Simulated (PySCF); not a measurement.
Compound: C4H14AsPSi.
Bonds: C1–Si2, Si2–C3, Si2–P4, P4–As5, As5–C6, As5–C7. Hydrogens: H8, H9, H10 on C1; H11 on Si2; H12, H13, H14 on C3; H15 on P4; H16, H17, H18 on C6; H19, H20, H21 on C7.

Torsions of this conformer, `[CH3:1][SiH:2]([CH3:3])[PH:4][As:5]([CH3:6])[CH3:7]`: C1–Si2–P4–As5 -63°, Si2–P4–As5–C6 101°.

The closed-shell ground state was solved at several levels (PySCF, density fitting, gas phase). The structure is a single PBE0-D3(BJ)/def2-SVP conformer in the gas phase; no vibrational or solvent corrections. Relativistic effects, spin–orbit coupling among them, are left out although an element past zinc is present.

| level | basis functions | total energy (Eh) | HOMO (eV) | LUMO (eV) | gap (eV) | dipole (D) |
| --- | --- | --- | --- | --- | --- | --- |
| PBE0/pcSseg-1 | 227 | -3026.6120 | -6.26 | -0.11 | 6.15 | 0.49 |
| wB97X-D/pcSseg-1 | 227 | -3027.3492 | -8.00 | 1.56 | 9.56 | 0.51 |

Estimate the row for CAM-B3LYP/def2-SVPD, a basis of 278 functions; the other rows only guide the guess.

Total energy -3027.0589 Eh, HOMO -7.41 eV, LUMO 0.70 eV, gap 8.11 eV, dipole 0.52 D.

Over all these levels, which gives the widest orbital gap and which the narrowest?

wB97X-D/pcSseg-1 (range-separated hybrid) has the widest, 9.56 eV, and PBE0/pcSseg-1 (global hybrid, 25 % exact exchange) the narrowest, 6.15 eV. The two share the basis. From the narrowest to the widest the HOMO moves by -1.74 eV and the LUMO by +1.67 eV.

How far do the dipole and the HOMO energy spread over the levels?

The dipole runs from 0.49 to 0.52 D (mean 0.50 D) and the HOMO from -8.00 to -6.26 eV.

wB97X-D is run here without its empirical dispersion term; that term would change no orbital, density or response property at a fixed geometry.

Wall times with 21 atoms in the input: PBE0/pcSseg-1 NMR shielding, 42 s; wB97X-D/pcSseg-1 NMR shielding, 56 s; TDDFT CAM-B3LYP/def2-SVPD, 2.9 min. They ran on one thread of Arm Neoverse V2. This isn't a like-for-like benchmark. The hosts were shared with other jobs.
